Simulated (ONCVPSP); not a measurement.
Np ONCV: all-electron and pseudo phase curves

ONCVPSP 4.0.1 input, shortened (lines: element, Z, core and valence counts, functional; n l f; lmax; l rc ep ncon nbas qcut; lloc lpopt rc5 dvloc0; l nproj debl; icmod fcfact rcfact), LDA (Perdew-Wang 92), scalar-relativistic:

```
  Np 93.00   14    4  -001012      upf
    1    0    2.00
    2    0    2.00
    2    1    6.00
    3    0    2.00
    3    1    6.00
    3    2   10.00
    4    0    2.00
    4    1    6.00
    4    2   10.00
    4    3   14.00
    5    0    2.00
    5    1    6.00
    5    2   10.00
    6    0    2.00
    5    3    4.00
    6    1    6.00
    6    2    1.00
    7    0    1.50
    3
    0    3.65    0.00    3    7    1.80
    1    1.75    0.00    4    8    3.80
    2    3.05    0.00    4    8    2.70
    3    2.00    0.00    4    9    7.40
    4    3    1.70    0.00
    0    2    3.50
    1    2    3.70
    2    3    3.10
    3    2    3.20
    1    0.35    0.00
```

The phase is arctan(r·R′/R) of the radial function R(r), unwrapped; energies in Ha, scanned from -2 to 5 Ha. A pole is an energy at which the radial function vanishes at the test radius. The pseudo phase is shifted by a multiple of π to meet the all-electron one at the reference energy, and phase errors are pseudo minus all-electron; the curves can meet again beyond the range given. Levels narrower than the energy grid can be missing from the lists of poles. n/a: not evaluated, since a narrow level or a reset projector energy made the automatic matching unsafe.

Question: For each channel, where are the poles, and over which energies does the pseudopotential scatter like the atom?

Answer:

| channel | radius (bohr) | reference energy (Ha) | poles, all-electron | poles, pseudo | unbroken range about the reference energy with phases within 0.05 rad | phase error 1 Ha above the reference energy (rad) |
| --- | --- | --- | --- | --- | --- | --- |
| s | 3.70 | -0.26 | 0.28, 2.69 | -0.95, 0.52, 2.45, 3.39 | n/a | n/a |
| p | 1.77 | -1.00 | 1.40 | 1.40 | below 4.8 | -0.000 |
| d | 3.09 | -0.19 | 0.25, 3.05 | 0.25, 3.05 | the whole range | +0.000 |
| f | 2.03 | -0.27 | 0.08 | 0.08 | the whole range | +0.003 |

Note: ghosts flagged at negative energy: s at -27.0 eV; GHOST(+) flagged for s at 93.0 eV. A true bound ghost makes a file unfit for plane-wave use.

Phases in the s channel:

```json
{"E (Ha)": "-1.98", "all-electron": "1.348", "pseudo": "1.375"}
{"E (Ha)": "-1.80", "all-electron": "-1.759", "pseudo": "1.353"}
{"E (Ha)": "-1.62", "all-electron": "-1.780", "pseudo": "1.321"}
{"E (Ha)": "-1.44", "all-electron": "-1.803", "pseudo": "1.265"}
{"E (Ha)": "-1.26", "all-electron": "-1.835", "pseudo": "1.127"}
{"E (Ha)": "-1.08", "all-electron": "-1.880", "pseudo": "-0.366"}
{"E (Ha)": "-0.90", "all-electron": "-1.955", "pseudo": "-1.665"}
{"E (Ha)": "-0.72", "all-electron": "-2.102", "pseudo": "-1.890"}
{"E (Ha)": "-0.54", "all-electron": "-2.501", "pseudo": "-2.277"}
{"E (Ha)": "-0.36", "all-electron": "-3.638", "pseudo": "-3.587"}
{"E (Ha)": "-0.18", "all-electron": "-4.336", "pseudo": "-4.328"}
{"E (Ha)": "0.00", "all-electron": "-4.561", "pseudo": "-4.529"}
{"E (Ha)": "0.18", "all-electron": "-4.670", "pseudo": "-4.619"}
{"E (Ha)": "0.36", "all-electron": "-4.745", "pseudo": "-4.675"}
{"E (Ha)": "0.54", "all-electron": "-4.811", "pseudo": "-4.716"}
{"E (Ha)": "0.72", "all-electron": "-4.890", "pseudo": "-4.754"}
{"E (Ha)": "0.90", "all-electron": "-5.017", "pseudo": "-4.796"}
{"E (Ha)": "1.08", "all-electron": "-5.331", "pseudo": "-4.858"}
{"E (Ha)": "1.26", "all-electron": "-6.474", "pseudo": "-5.002"}
{"E (Ha)": "1.44", "all-electron": "-7.353", "pseudo": "-6.000"}
{"E (Ha)": "1.62", "all-electron": "-7.588", "pseudo": "-7.536"}
{"E (Ha)": "1.80", "all-electron": "-7.687", "pseudo": "-7.719"}
{"E (Ha)": "1.98", "all-electron": "-7.743", "pseudo": "-7.784"}
{"E (Ha)": "2.16", "all-electron": "-7.781", "pseudo": "-7.819"}
{"E (Ha)": "2.34", "all-electron": "-7.810", "pseudo": "-7.843"}
{"E (Ha)": "2.52", "all-electron": "-7.834", "pseudo": "-7.861"}
{"E (Ha)": "2.70", "all-electron": "-7.855", "pseudo": "-7.876"}
{"E (Ha)": "2.88", "all-electron": "-7.876", "pseudo": "-7.890"}
{"E (Ha)": "3.06", "all-electron": "-7.897", "pseudo": "-7.904"}
{"E (Ha)": "3.24", "all-electron": "-7.922", "pseudo": "-7.922"}
{"E (Ha)": "3.42", "all-electron": "-7.952", "pseudo": "-11.039"}
{"E (Ha)": "3.60", "all-electron": "-7.996", "pseudo": "-11.073"}
{"E (Ha)": "3.78", "all-electron": "-8.069", "pseudo": "-11.090"}
{"E (Ha)": "3.96", "all-electron": "-8.231", "pseudo": "-11.108"}
{"E (Ha)": "4.14", "all-electron": "-8.857", "pseudo": "-11.130"}
{"E (Ha)": "4.32", "all-electron": "-10.304", "pseudo": "-11.159"}
{"E (Ha)": "4.50", "all-electron": "-10.685", "pseudo": "-11.199"}
{"E (Ha)": "4.68", "all-electron": "-10.805", "pseudo": "-11.265"}
{"E (Ha)": "4.86", "all-electron": "-10.863", "pseudo": "-11.393"}
```

The phases are scanned on a grid, which can step over a narrow ghost, so a range of agreement may be shorter than given.

Run time: the ONCVPSP run behind this took 6.1 s of wall time on one thread (processor not recorded).
